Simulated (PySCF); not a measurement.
# Computed properties of Al(F)2(OH)(OH2) (AlF₂H₃O₂), SMILES O.[OH][Al]([F])[F] (of its parts, which are bonded in the computed structure), neutral, multiplicity 1

Al(F)2(OH)(OH2) (AlF2H3O2), SMILES O.[OH][Al]([F])[F] (of its parts, which are bonded in the computed structure), neutral, multiplicity 1. Coordinates come from a B3LYP-D3(BJ)/def2-SVP optimisation. The values are those of a single conformer. All values are computed for the isolated molecule unless a solvent is named; none is compared with measurement here.

**Structure.** All 18 harmonic modes at B3LYP-D3(BJ)/def2-SVP (PySCF) are real, so it is a minimum.

**Vibrations.** The strongest infrared lines (harmonic, unscaled, degenerate partners summed) lie at 575 cm⁻¹ (289 km/mol, H 75 %, O 20 %), 3820 cm⁻¹ (190 km/mol, H 93 %), 912 cm⁻¹ (171 km/mol, Al 52 %, F 40 %). The softest mode is at 124 cm⁻¹ and the zero-point energy is 27.7 kcal/mol.

**Electronic structure.** PBE0/def2-TZVP (PySCF) places the frontier levels at -8.84 and -0.56 eV, a gap of 8.28 eV, and gives a dipole moment of 4.03 D and a mean polarisability of 29.5 bohr³.

**Excitations.** TDDFT-CAM-B3LYP/def2-SVPD (PySCF) has S1 at 7.34 eV (169 nm, f = 0.044, weak); the most intense of the 10 singlets computed lies at 9.00 eV (f = 0.08). T1 (TDA) is at 7.01 eV. No vertical singlet excitation falls in the visible range (under 3.1 eV).

**NMR.** GIAO shifts at B3LYP/pcSseg-1 (PySCF) (non-relativistic, atoms alike by connectivity averaged): ¹H from 1.3 to 3.7 ppm against TMS; ¹⁹F at -216.8 ppm against CFCl3.
